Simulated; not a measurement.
Consider the redistribution: `CB(N)S` + `F[CH]([SiH3])[SnH3]` → `CB([SiH3])S` + `N[CH](F)[SnH3]`.

Computed with an electronic-structure code on PBE0-D4/def2-TZVP structures; ΔE is electronic, products minus reactants. CBS: MP2 limit from def2 TZ/QZ plus the TZ coupled-cluster correction, frozen cores. Functionals use def2-TZVPP. def2 core potentials past Kr. For Sn outer-core shells are correlated without core-valence functions, which leaves a few kJ/mol of doubt a bond. Each species was taken in one conformer, which may not be the lowest.

```csv
species,PBE energy (Eh)
`CB(N)S`,-519.31842
`F[CH]([SiH3])[SnH3]`,-645.65082
`CB([SiH3])S`,-754.48717
`N[CH](F)[SnH3]`,-410.43494
```

Work out ΔE.

ΔE = (-754.48717) + (-410.43494) − (-519.31842) − (-645.65082) = 0.04713 Eh = +123.7 kJ/mol. CCSD(T)/CBS gives +142.3 kJ/mol.

Largest T1 diagnostic among the species: 0.014.

From PBE to PBE0 (25 % exact exchange), in def2-TZVPP and without D4, ΔE moves by +7.0 kJ/mol. In def2-TZVPP, CCSD(T) changes the Hartree–Fock value by −10.3 kJ/mol (the triples alone add −2.5 kJ/mol) and MP2 changes it by −3.5 kJ/mol.

Wall times of runs on species here (10 to 11 atoms): PBE0-D4/def2-TZVPP single point (4 runs), 2.3 to 4.2 s each; PBE0-D4/def2-TZVP vibrational analysis (3 runs), 1.9 to 6.5 min each. They ran on 2 to 4 threads of AMD EPYC 7R32 or Arm Neoverse V2 (where recorded). Some hosts were shared with other jobs. The program was a development build.
